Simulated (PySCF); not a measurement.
PySCF was given this input:
```python
from pyscf import gto, scf, dft

mol = gto.M(
    atom='''
O    -0.00000000   -0.00000000   -0.97801093
S     0.00000000    0.00000000    0.48900547
''',
    basis='3-21g',
    spin=2,
    verbose=4,
)

mf = dft.UKS(mol)
mf.xc = 'scan'
mf.kernel()
mf.analyze()
```

### Question
What does this run give for the HOMO energy, dipole moment, total energy, <S^2>, nuclear repulsion energy?

### Answer

```
Item                            Result
------------------------  ------------
HOMO energy                   -6.06 eV
dipole moment                   1.15 D
total energy              -470.9355 Eh
<S^2>                            2.004
nuclear repulsion energy    46.1717 Eh
```

These values belong to the state on which the SCF converged, which isn't shown to be the lowest.
